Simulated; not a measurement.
Reaction (ligand exchange at the Si–C bond): `[SiH3][CH2][AlH][Cl]` + `C[SiH2]O` → `C[SiH2]O[SiH3]` + `[CH3][AlH][Cl]`

Gas-phase electronic energies from the program, PBE0-D4/def2-TZVP geometries. CCSD(T)/CBS adds triple-zeta CCSD(T) − MP2 to the extrapolated MP2 energy (def2 sets, frozen cores). This one scheme is used for every species. DFT in def2-TZVPP. B3LYP here is the variant with VWN-RPA as its local correlation; programs differ in this. HSE06 is defined as in plane-wave codes. One conformer a species, not always the lowest.

```tsv
level	ΔE (kcal/mol)	difference from CCSD(T)/CBS
LDA (SPW92)	-19.7	3.3
PBE-D4	-19.9	3.1
revPBE-D4	-19.8	3.2
r2SCAN-D4	-22.7	0.3
B97M-V	-23.8	-0.8
PBE0-D4	-21.0	2.0
B3LYP-D4	-24.3	-1.3
r2SCANh-D4	-22.8	0.2
r2SCAN0-D4	-23.1	-0.1
HSE06-D4	-21.0	2.0
BHLYP-D4	-25.9	-2.9
ωB97X-V	-23.1	-0.1
ωB97M-V	-22.9	0.1
PBE-QIDH	-22.4	0.6
PBE	-20.2	2.8
BLYP	-24.1	-1.1
r2SCAN	-22.7	0.3
PBE0	-21.3	1.7
B3LYP	-24.7	-1.7
r2SCANh	-22.9	0.1
r2SCAN0	-23.1	-0.1
HSE06	-21.2	1.8
BHLYP	-26.3	-3.3
CAM-B3LYP	-25.3	-2.3
LC-ωPBE	-22.1	0.9
RPA@PBE/def2-TZVPP	-23.1	-0.1
HF/def2-SVP	-26.8	-3.8
MP2/def2-SVP	-22.5	0.5
CCSD/def2-SVP	-22.9	0.1
CCSD(T)/def2-SVP	-22.3	0.7
HF/def2-TZVPP	-28.7	-5.7
MP2/def2-TZVPP	-23.1	-0.1
SCS-MP2/def2-TZVPP	-24.4	-1.4
CCSD/def2-TZVPP	-23.8	-0.8
CCSD(T)/def2-TZVPP	-23.0	0.0
MP2/def2-QZVPP	-23.3	-0.3
SCS-MP2/def2-QZVPP	-24.5	-1.5
HF/CBS(def2)	-29.2	-6.2
MP2/CBS(def2)	-23.1	-0.1
CCSD/CBS(def2)	-23.9	-0.9
CCSD(T)/CBS	-23.0	0
```

Largest T1 diagnostic among the species: 0.011.

From BLYP to BHLYP (50 % exact exchange), in def2-TZVPP and without D4, ΔE moves by −2.2 kcal/mol. In def2-TZVPP, CCSD(T) changes the Hartree–Fock value by +5.7 kcal/mol (the triples alone add +0.9 kcal/mol) and MP2 changes it by +5.6 kcal/mol.

CCSD(T)/CBS has its own doubt, a few kJ/mol and more with outer-core shells, so smaller differences from it don't rank the levels.

Wall times of runs on species here (7 to 12 atoms): revPBE-D4/def2-TZVPP single point (4 runs), 1.7 to 5.5 s each; CCSD(T)/def2-SVP single point (4 runs), 1.1 to 8 s each; B3LYP-D4/def2-TZVPP single point (4 runs), 3 to 12 s each; wB97X-V/def2-TZVPP single point (4 runs), 6 to 20 s each; MP2/def2-QZVPP single point (2 runs), 11 to 47 s each; PBE0-D4/def2-TZVP vibrational analysis (4 runs), 58 s to 6.1 min each. They ran on 2 threads of Intel Xeon Platinum 8259CL (where recorded). Some hosts were shared with other jobs. The program was a development build.
